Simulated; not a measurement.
Ideal-gas functions of F2H2OSn, SMILES `[OH][SnH]([F])[F]` at 600 K and 1 bar, from a frequency run at PBE0-D4/def2-TZVP.

Molar mass 174.72 g/mol, point group Cs (symmetry number 1), electronic degeneracy 1, moments of inertia 110.06, 113.248, 170.398 u Å². Harmonic wavenumbers (cm⁻¹, unscaled): 117, 176, 192, 210, 523, 540, 643, 643, 668, 873, 2043, 3882.

Use S(trans) = R[1.5 ln M + 2.5 ln T − 1.1517]; rotational temperatures θ = 24.2544 K / I; S(rot) = R[ln(√π/σ · √(T³/θAθBθC)) + 1.5]; for each mode x = 1.438777 ν̃/T, S = R[x/(eˣ − 1) − ln(1 − e⁻ˣ)] and H = RT x/(eˣ − 1); 1 cm⁻¹ = 0.0119627 kJ/mol; R = 8.31446 J/(mol·K).

Question: By hand: the entropy, in J/(mol·K).

Answer: Translation 187.8. Rotation: θ = 0.2204, 0.2142, 0.1423 K, giving 117.8. Vibration, mode by mode: 18.91, 15.55, 14.84, 14.11, 6.96, 6.72, 5.49, 5.49, 5.23, 3.54, 0.37, 0.01, in all 97.2. Electronic 0.0. Sum 402.8 J/(mol·K).

Question: By hand: H − E and G − E in kJ/mol, counted from the electronic energy.

Answer: Zero-point energy ½ × 10510 × 0.0119627 = 62.9; thermal vibration 28.9; translation, rotation and pV give 4 RT = 20.0. H − E = 111.8 kJ/mol, and G − E = 111.8 − 600 × 402.8/1000 = -129.9 kJ/mol.

Vibration gives 24 % of the entropy, 18.9 J/(mol·K) of it from the mode under 150 cm⁻¹: soft modes count most, and the harmonic formula is weakest for them. The sum counts one conformer and one mirror image; others add a mixing term.

Wall times of runs on this molecule (6 atoms): PBE0-D4/def2-TZVP relaxation, 22 s; PBE0-D4/def2-TZVP vibrational analysis, 77 s. They ran on 2 threads (processor not recorded). The program was a development build.
